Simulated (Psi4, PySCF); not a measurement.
H$_{5}$ClGaN (SMILES N.[Cl][GaH2]), singlet, at a GFN2-xTB geometry (such geometries of metal compounds can be far from the true shape). Base run: PBE0/6-31G, TDA in PySCF.

PySCF was given this input:
```python
from pyscf import gto, scf, dft, tdscf

mol = gto.Mole()
mol.atom = '''
    Ga   -0.371945   -0.398094    0.293021
    H     0.202844   -1.422217    1.306234
    H    -1.845003   -0.584732   -0.155397
    Cl    0.382334    1.539885    0.346647
    N     0.616155   -1.149985   -1.522194
    H     0.357048   -0.572219   -2.321863
    H     0.373848   -2.115765   -1.736078
    H     1.628787   -1.092308   -1.414171
'''
mol.basis = '6-31g'
mol.charge = 0
mol.spin = 0
mol.verbose = 4
mol.build()

mf = dft.RKS(mol)
mf.xc = 'pbe0'
mf.kernel()
td = mf.TDA()
td.nstates = 5
td.kernel()
td.analyze()
```

Programs used: Psi4, PySCF; a row that names a program was run with it.

Variants of this job, named by their change:

```json
[
 {"change": "base", "first excitation (eV)": "6.17", "oscillator strength of the first": "0.002", "second (eV)": "7.05"},
 {"change": "functional = wb97x", "first excitation (eV)": "___", "oscillator strength of the first": "___", "second (eV)": "___"},
 {"change": "functional = camb3lyp", "first excitation (eV)": "6.50", "oscillator strength of the first": "0.004", "second (eV)": "7.19"},
 {"change": "nstates = 10", "first excitation (eV)": "6.17", "oscillator strength of the first": "0.002", "second (eV)": "7.05"},
 {"change": "functional = pbe", "first excitation (eV)": "___", "oscillator strength of the first": "0.000", "second (eV)": "___"},
 {"change": "nstates = 15", "first excitation (eV)": "6.17", "oscillator strength of the first": "0.002", "second (eV)": "7.05"},
 {"change": "basis = def2-SVP", "first excitation (eV)": "6.31", "oscillator strength of the first": "0.001", "second (eV)": "7.42"},
 {"change": "functional = blyp", "first excitation (eV)": "___", "oscillator strength of the first": "0.000", "second (eV)": "___"},
 {"change": "functional = m062x", "first excitation (eV)": "6.48", "oscillator strength of the first": "0.005", "second (eV)": "7.18"},
 {"change": "code = psi4", "first excitation (eV)": "6.17", "oscillator strength of the first": "0.002", "second (eV)": "7.05"}
]
```

Task: What belongs in the gaps?

Result: 
- functional = wb97x, first excitation (eV): 6.97
- functional = wb97x, oscillator strength of the first: 0.009
- functional = wb97x, second (eV): 7.57
- functional = pbe, first excitation (eV): 5.24
- functional = pbe, second (eV): 6.29
- functional = blyp, first excitation (eV): 5.11
- functional = blyp, second (eV): 6.11

An iterative solver can miss low states, so a row lists the states that it found.
